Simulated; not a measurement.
Computed with an electronic-structure code on PBE0-D4/def2-TZVP structures; ΔE is electronic, products minus reactants. CCSD(T)/CBS adds triple-zeta CCSD(T) − MP2 to the extrapolated MP2 energy (def2 sets, frozen cores). This one scheme is used for every species. DFT in def2-TZVPP. B3LYP here is the variant with VWN-RPA as its local correlation; programs differ in this. HSE06 is defined as in plane-wave codes. Scalar relativity is left out up to krypton. Each species was taken in one conformer, which may not be the lowest.

Consider the cleavage of the B–Zn bond: `Cl[BH][ZnH]` + `N=C=O` → `O=C=NBCl` + `[ZnH2]`.

```tsv
level	ΔE (kJ/mol)	difference from CCSD(T)/CBS
PBE-D4	-127.3	-2.0
B97M-V	-146.1	-20.8
r2SCANh-D4	-136.0	-10.7
HSE06-D4	-131.0	-5.7
CAM-B3LYP-D4	-139.4	-14.1
ωB97M-V	-132.4	-7.1
revPBE	-121.8	3.5
r2SCAN	-134.6	-9.3
PBE0	-129.3	-4.0
B3LYP	-134.2	-8.9
r2SCANh	-135.3	-10.0
HSE06	-129.6	-4.3
HF/def2-SVP	-154.8	-29.5
CCSD(T)/def2-SVP	-139.4	-14.1
MP2/def2-TZVPP	-136.2	-10.9
SCS-MP2/def2-QZVPP	-132.6	-7.3
CCSD(T)/CBS	-125.3	0
```

Largest T1 diagnostic among the species: 0.018.

In def2-TZVPP, CCSD(T) changes the Hartree–Fock value by +15.9 kJ/mol (the triples alone add +0.7 kJ/mol) and MP2 changes it by +9.5 kJ/mol. At CCSD(T), def2-SVP lies −14.1 kJ/mol from the extrapolated value and def2-TZVPP −4.5 kJ/mol.

CCSD(T)/CBS has its own doubt, a few kJ/mol, so smaller differences from it don't rank the levels.

Wall-clock times of runs on species here (3 to 6 atoms): CCSD(T)/def2-SVP single point (2 runs), 0.55 to 1.6 s each; HSE06-D4/def2-TZVPP single point, 1.6 s; MP2/def2-QZVPP single point, 8 s; PBE0-D4/def2-TZVP vibrational analysis (4 runs), 9 to 56 s each. They ran on 2 threads of Arm Neoverse V1 (where recorded). Some hosts were shared, and the program was a development build.
